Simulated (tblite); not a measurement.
C7H6N2O.
Numbering: `[CH:1]#[C:2][c:3]1[n:4][n:5][c:6]([CH:7]2[CH2:8][CH2:9]2)[o:10]1` (hydrogens: H11 on C1; H12 on C7; H13, H14 on C8; H15, H16 on C9)

The geometry is computed with GFN2-xTB (gas phase).

Entries marked ? are missing. Bonds in one row agree within 0.01 Å.

```
    coordinate    value
         C1≡C2  1.200 Å
         C2–C3  1.403 Å
         C3–N4        ?
         N4–N5  1.341 Å
         N5–C6  1.299 Å
         C6–C7  1.455 Å
  C7–C8, C7–C9  1.509 Å
         C8–C9        ?
        C6–O10  1.350 Å
        C3–O10        ?
        C1–H11  1.049 Å
        C7–H12  1.082 Å
C8–H13, C9–H15  1.078 Å
C8–H14, C9–H16  1.079 Å
      C1–C2–C3   179.2°
      C2–C3–N4        ?
     C2–C3–O10        ?
     N4–C3–O10   111.5°
      C3–N4–N5   107.1°
      N4–N5–C6   107.4°
      N5–C6–C7   127.7°
     N5–C6–O10        ?
     C7–C6–O10   120.6°
      C6–C7–C8   118.2°
      C8–C7–C9    59.0°
      C7–C8–C9    60.4°
      C7–C9–C8    60.5°
     C3–O10–C6   102.2°
```

Problem. Fill in the missing values.

Solution. 
- C3–N4 = 1.299 Å, aromatic (substituted aromatic carbon to pyridine-type nitrogen); 0.14 Å below the sum of covalent radii, 1.44 Å.
- C8–C9 = 1.487 Å, drawn single (both ends three-membered-ring carbon); 0.03 Å below the sum of covalent radii, 1.52 Å.
- C3–O10 = 1.361 Å, aromatic (substituted aromatic carbon to furan-type oxygen); 0.03 Å below the sum of covalent radii, 1.39 Å.
- C2–C3–N4 = 127.2°, at the substituted aromatic carbon; the outer atoms are 2.421 Å apart.
- C2–C3–O10 = 121.2°, at the substituted aromatic carbon; the outer atoms are 2.409 Å apart.
- N5–C6–O10 = 111.7°, at the substituted aromatic carbon, inside a 5-membered ring; the outer atoms are 2.193 Å apart.

Radii are Cordero's, carbon taken as 0.76, 0.73 or 0.69 Å for four, three, and two or fewer neighbours.

Its GFN2-xTB frequencies are all real (lowest 44 cm⁻¹). One conformer, not necessarily the lowest (N5–C6–C7–C8 -39°). 3 starts were optimised and ended at 0.00, 0.52 and 0.53 kcal/mol (GFN2-xTB); the lowest of these is shown.
